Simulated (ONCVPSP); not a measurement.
# lithium ONCV: all-electron and pseudo phase curves

```json
{"Element": "lithium", "Generator": "ONCVPSP 4.0.1", "Type": "optimised norm-conserving Vanderbilt (ONCV)", "Functional": "LDA (Perdew-Wang 92)", "Relativity": "scalar-relativistic", "Frozen core": "[He]", "Valence charge": "1", "Reference configuration": "2s1", "Partial waves": "2s: rc 3.20 bohr, ncon 3, nbas 8, qcut 1.8 1/bohr, 2 projectors, debl 3.8 Ha; p scattering state at 0.1 Ha: rc 3.10 bohr, ncon 4, nbas 7, qcut 3.2 1/bohr, 2 projectors, debl 1.4 Ha", "Local potential": "polynomial inside 2.95 bohr (lpopt 5, dvloc0 -1 Ha)", "Core correction": "Teter function, fcfact 5.25, rcfact 1.6"}
```

In the p channel the program set the typed energies aside and used 0.050, 1.450 Ha.

The phase is arctan(r·R′/R) of the radial function R(r), unwrapped; energies in Ha, scanned from -2 to 5 Ha. A pole is an energy at which the radial function vanishes at the test radius. The pseudo phase is shifted by a multiple of π to meet the all-electron one at the reference energy, and phase errors are pseudo minus all-electron; the curves can meet again beyond the range given. Levels narrower than the energy grid can be missing from the lists of poles. Where the grid stepped over a known ghost or core level, its pole and its step of π were put in at the level’s energy.

```tsv
channel	radius (bohr)	reference energy (Ha)	poles, all-electron	poles, pseudo	unbroken range about the reference energy with phases within 0.05 rad	phase error 1 Ha above the reference energy (rad)
s	3.24	-0.11	-1.88, 0.36, 2.37	0.57, 2.42, 4.21	-0.2 to 0.2	+0.390
p	3.14	0.05	0.40, 2.09, 4.87	0.41, 2.10	below 2.9	+0.015
```

Note: no bound ghost flagged; GHOST(+) flagged for s at 115.4 eV.

Phases in the p channel:

| E (Ha) | all-electron | pseudo |
| --- | --- | --- |
| -1.98 | 1.375 | 1.376 |
| -1.62 | 1.349 | 1.349 |
| -1.26 | 1.308 | 1.309 |
| -0.90 | 1.239 | 1.240 |
| -0.54 | 1.076 | 1.078 |
| -0.18 | 0.285 | 0.288 |
| 0.18 | -1.316 | -1.316 |
| 0.54 | -1.685 | -1.682 |
| 0.90 | -2.377 | -2.362 |
| 1.26 | -4.324 | -4.323 |
| 1.62 | -4.587 | -4.587 |
| 1.98 | -4.688 | -4.686 |
| 2.34 | -4.765 | -4.760 |
| 2.70 | -4.871 | -4.852 |
| 3.06 | -5.232 | -5.087 |
| 3.42 | -7.316 | -6.866 |
| 3.78 | -7.675 | -7.602 |
| 4.14 | -7.767 | -7.731 |
| 4.50 | -7.817 | -7.789 |
| 4.86 | -7.854 | -7.826 |

Cost: the ONCVPSP run behind this needed 2.8 s of wall time on one thread (processor not recorded).
